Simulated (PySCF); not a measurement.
Bond energies at HF/def2-SVP beside a composite method

PySCF, lowest determinants of a PBE0 search. The composite is CCSD(T) extrapolated to the basis-set limit from two correlation-consistent sets, with core-valence (CV) and scalar-relativistic (SR) terms as its label shows; it has no spin–orbit coupling and nothing beyond (T).

```csv
species,state (unpaired electrons),De HF (eV),De composite (eV),composite,dissociates to
ICl,singlet (closed shell),0.63,2.43,CCSD(T)/CBS(TQ)+CV,I + Cl
ZnO,"triplet (σ ↑, π ↑)",0.25,1.24,CCSD(T)/CBS(DT),Zn + O
TlH,singlet (closed shell),1.59,2.61,CCSD(T)/CBS(DT),Tl + H
SH⁺,triplet (π ↑↑),2.61,3.73,CCSD(T)/CBS(TQ)+CV+SR,H + S⁺
TlBr,singlet (closed shell),2.88,4.03,CCSD(T)/CBS(DT)+CV,Tl + Br
Te2,triplet (π ↑↑),0.80,2.92,CCSD(T)/CBS(TQ),Te + Te
CSe,singlet (closed shell),2.91,6.27,CCSD(T)/CBS(TQ)+CV,C + Se
AtBr,singlet (closed shell),0.52,2.10,CCSD(T)/CBS(TQ),At + Br
```

Problem. Does HF bind more or less than the composite, by how much on average, and where is the difference largest?

Solution. HF/def2-SVP binds less on average, method and basis taken together: the mean signed difference is -1.64 eV and the mean absolute one 1.64 eV; it is largest for CSe (-3.36 eV).

The molecules are drawn from runs that passed checks on state, spin purity and fit, so the hardest cases are missing and the errors look smaller than over all diatomics.

Correlated steps freeze the inner cores (4 to 18 orbitals); shallow outer-core shells are correlated. UHF and ROHF references stand side by side, which adds small steps between rows. Spin–orbit coupling is left out, which matters for elements this heavy, above all for dissociation energies. For an ion De counts to the pair picked by the measured ionisation energies or electron affinities, which need not be the lowest pair at this level. Where the molecule has an RHF reference, its open-shell atoms are computed with UHF. The CCSD T1 diagnostic is raised in CSe, a sign that a single reference may not be enough there. States were picked by a PBE0 search and need not be the measured ground states.
